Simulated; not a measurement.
Problem. Charge is removed step by step from the 2s down level of the magnesium ion Mg2+, starting from [He] 2s(up 1, down 1) 2p6. Code: a radial shooting solver on a logarithmic mesh with Libxc functionals. Model: scalar-relativistic Kohn-Sham, PBEsol, spin-polarised, spherical densities, finite nucleus; Fermi nuclear charge, rms radius 3.057 fm. At the starting occupation the eigenvalue is -99.657 eV. Estimate the energy to remove one whole electron from this level, the eigenvalue at the end, and how far E(n) bends from a straight line.

Solution. Delta-SCF 113.06 eV; final eigenvalue -126.72 eV; the deviation from the straight line is -3.384 eV at 0.5 electron removed, the largest on the grid computed. Slater's transition state (half an electron removed) gives 113.01 eV. Integrating minus the eigenvalue over the occupation (Janak's theorem) gives 113.07 eV. In this scalar-relativistic scheme the density is built from large components alone, so the theorem holds only approximately. The mean slope of the eigenvalue, de/dn, is 27.1 eV per electron.

Time and hardware: 9 timed runs behind this took 0.08 to 0.09 s of wall time each (median 0.09 s), on one thread (processor not recorded).
